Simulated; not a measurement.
The strontium ion Sr+, configuration [Ar] 3d10 4s2 4p4 5s1 4d2 (not the ground configuration). Calculated with a radial shooting solver on a logarithmic mesh with Libxc functionals: Dirac Kohn-Sham, PBE, spin-unpolarised, spherical densities, point nucleus; open shells fill j = l - 1/2 first.

Unscreened Slater integrals over Kohn-Sham orbitals (hartree). Large and small components are both included. Empty in this configuration: 4d5/2.

\begin{tabular}{lr}
integral & value \\ \hline
F0(4d3/2,4d3/2) & 0.38434 \\
F2(4d3/2,4d3/2) & 0.18985 \\
F0(4d3/2,5s1/2) & 0.28720 \\
G2(4d3/2,5s1/2) & 0.079969 \\
F0(4d3/2,4p3/2) & 0.45693 \\
F2(4d3/2,4p3/2) & 0.21018 \\
G1(4d3/2,4p3/2) & 0.25141 \\
G3(4d3/2,4p3/2) & 0.15173 \\
F0(4d3/2,4p1/2) & 0.45948 \\
G1(4d3/2,4p1/2) & 0.24737 \\
F0(4d3/2,4d5/2) & 0.38292 \\
F2(4d3/2,4d5/2) & 0.18914 \\
G2(4d3/2,4d5/2) & 0.18911 \\
G4(4d3/2,4d5/2) & 0.12191 \\
F0(5s1/2,5s1/2) & 0.24841 \\
F0(5s1/2,4p3/2) & 0.30992 \\
G1(5s1/2,4p3/2) & 0.024822 \\
F0(5s1/2,4p1/2) & 0.31066 \\
G1(5s1/2,4p1/2) & 0.023792 \\
F0(5s1/2,4d5/2) & 0.28670 \\
G2(5s1/2,4d5/2) & 0.080936 \\
F0(4p3/2,4p3/2) & 0.59268 \\
F2(4p3/2,4p3/2) & 0.31193 \\
F0(4p3/2,4p1/2) & 0.59853 \\
G2(4p3/2,4p1/2) & 0.31463 \\
F0(4p3/2,4d5/2) & 0.45453 \\
F2(4p3/2,4d5/2) & 0.20824 \\
G1(4p3/2,4d5/2) & 0.24820 \\
G3(4p3/2,4d5/2) & 0.14979 \\
F0(4p1/2,4p1/2) & 0.60460 \\
F0(4p1/2,4d5/2) & 0.45703 \\
G3(4p1/2,4d5/2) & 0.14729 \\
F0(4d5/2,4d5/2) & 0.38152 \\
F2(4d5/2,4d5/2) & 0.18845 \\
F4(4d5/2,4d5/2) & 0.12148 \\
\end{tabular}

Time and hardware: the calculation behind this took 0.16 s on one thread (processor not recorded).
